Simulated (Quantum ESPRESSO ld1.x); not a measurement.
Values are calculated unless marked as measured or tabulated.
U18+, 74 electrons, occupied as [Xe] 4f14 5d6. Level of theory: scalar-relativistic Kohn-Sham, LDA (Slater exchange, Perdew-Zunger correlation), spin-polarised, spherical densities, point nucleus; open shells are filled with parallel spins first (ld1.x of Quantum ESPRESSO 7.5).

Normalised radial functions P(r) = r R(r), r in bohr:

```
   r/bohr * 5p down (the largest magnitude, 1.43, reaches the edge; | marks zero)
 0.001214                             *
 0.001391                             *
 0.001594                             *
 0.001826                             *
 0.002075                             *
 0.002377                             *
 0.002724                             |*
  0.00312                             |*
 0.003547                             |*
 0.004063                             |*
 0.004655                             |*
 0.005333                             |*
 0.006062                             | *
 0.006945                             | *
 0.007956                             |  *
 0.009115                             |  *
  0.01036                             |   *
  0.01187                             |   *
   0.0136                             |    *
  0.01558                             |     *
  0.01771                             |     *
  0.02029                             |      *
  0.02324                             |       *
  0.02663                             |       *
  0.03026                             |       *
  0.03467                             |       *
  0.03972                             |      *
  0.04551                             |    *
  0.05173                             |  *
  0.05926                             *
   0.0679                          *  |
  0.07779                       *     |
  0.08841                    *        |
   0.1013                  *          |
    0.116                  *          |
   0.1329                    *        |
   0.1511                        *    |
   0.1731                             |*
   0.1983                             |      *
   0.2272                             |            *
   0.2583                             |               *
   0.2959                             |              *
    0.339                             |          *
   0.3884                             |  *
   0.4414                      *      |
   0.5057             *               |
   0.5794     *                       |
   0.6638  *                          |
   0.7544   *                         |
   0.8643       *                     |
   0.9903             *               |
    1.135                  *          |
    1.289                       *     |
    1.477                          *  |
    1.693                            *|
    1.939                             *
    2.204                             *
    2.525                             *
```

5p down: eigenvalue -537.34 eV, 3 radial nodes at r = 0.0596, 0.171, 0.403 bohr, <r> = 0.719 bohr, 90 % of the charge inside 1.01 bohr.

The calculation behind this took 0.85 s of wall time on one thread (processor not recorded).
